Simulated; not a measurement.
Neutral krypton, 36 electrons, occupied as [Kr]. Method: non-relativistic Kohn-Sham, PBE, spin-polarised, spherical densities, point nucleus; computed with a radial shooting solver on a logarithmic mesh with Libxc functionals.

Unscreened Slater integrals over Kohn-Sham orbitals (eV). They are taken over the spin-up orbitals.

\begin{tabular}{lr}
integral & value \\ \hline
F0(4p,4p) & 12.646 \\
F2(4p,4p) & 6.4952 \\
F0(4p,4s) & 13.791 \\
G1(4p,4s) & 9.0636 \\
F0(4p,3d) & 16.728 \\
F2(4p,3d) & 3.2400 \\
G1(4p,3d) & 1.0345 \\
G3(4p,3d) & 0.95904 \\
F0(4p,3p) & 16.745 \\
F2(4p,3p) & 3.1628 \\
G0(4p,3p) & 0.75417 \\
G2(4p,3p) & 0.87768 \\
F0(4s,4s) & 15.313 \\
F0(4s,3d) & 19.697 \\
G2(4s,3d) & 1.5337 \\
F0(4s,3p) & 19.727 \\
G1(4s,3p) & 1.2971 \\
F0(3d,3d) & 45.030 \\
F2(3d,3d) & 21.675 \\
F4(3d,3d) & 13.661 \\
F0(3d,3p) & 44.782 \\
F2(3d,3p) & 21.531 \\
G1(3d,3p) & 25.806 \\
G3(3d,3p) & 16.093 \\
F0(3p,3p) & 45.024 \\
F2(3p,3p) & 22.628 \\
\end{tabular}

The run behind this took 0.28 s (wall time) on one thread (processor not recorded).
